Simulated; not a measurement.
Rg I, 111 electrons, occupied as [Rn] 5f14 6d8.5 7s0.5 7p2 (fractional occupations, a model configuration).

Calculated with a radial shooting solver on a logarithmic mesh with Libxc functionals: scalar-relativistic Kohn-Sham, PBE, spin-unpolarised, spherical densities, finite nucleus; Fermi nuclear charge, rms radius 6.05 fm (estimated from 0.836 A^(1/3) + 0.57 fm).

Energy parts (hartree):
| part | energy |
|---|---|
| total | -45780.5813 |
| kinetic | 60104.3954 |
| electron-nucleus | -121557.8396 |
| Hartree | 16343.4041 |
| exchange-correlation | -670.5411 |

Orbitals (lengths in bohr, moments of r in powers of bohr; <r^-3> diverges for s and p1/2; r(max) is where P^2 peaks):
orbital  occ.  eigenvalue (hartree)    r(max)      <r^4>  <r^-3>
1s          2             -6890.045  0.005403  6.596e-08       -
2s          2             -1396.275   0.03492  8.079e-06       -
2p          6             -1056.168   0.03224  9.642e-06  111200
3s          2             -373.2003    0.1010  0.0002874       -
3p          6             -282.3381    0.1092  0.0004212   29140
3d         10             -226.0306   0.09050  0.0003394    2592
4s          2             -105.9686    0.2238   0.005375       -
4p          6             -76.55741    0.2499   0.008655    8422
4d         10             -55.12711    0.2526    0.01054   705.6
4f         14             -35.07675    0.2131   0.009656   165.5
5s          2             -27.20108    0.4468    0.07850       -
5p          6             -17.45085    0.5109     0.1429    2383
5d         10              -9.69327    0.5624     0.2478   175.5
6s          2              -4.89423    0.8908      1.418       -
5f         14              -2.59123    0.6256     0.6504   29.30
6p          6              -2.32311     1.083      3.689   461.5
7s        0.5              -0.46356     2.078      65.77       -
6d        8.5              -0.44918     1.421      21.61   18.85
7p          2              -0.10945     3.131      556.5   30.13

The highest occupied level is 7p at -2.978 eV. The density falls to 0.001 e/bohr^3 at r = 5.04 bohr. Summed over all electrons, <r^2> = 98.48 bohr^2, which gives a Langevin (diamagnetic) susceptibility term of -78 x 10^-6 cm^3/mol. The electron density at the nucleus is 3.697e+07 e/bohr^3 (large components only).

The calculation behind this took 0.17 s of wall time on one thread (processor not recorded).
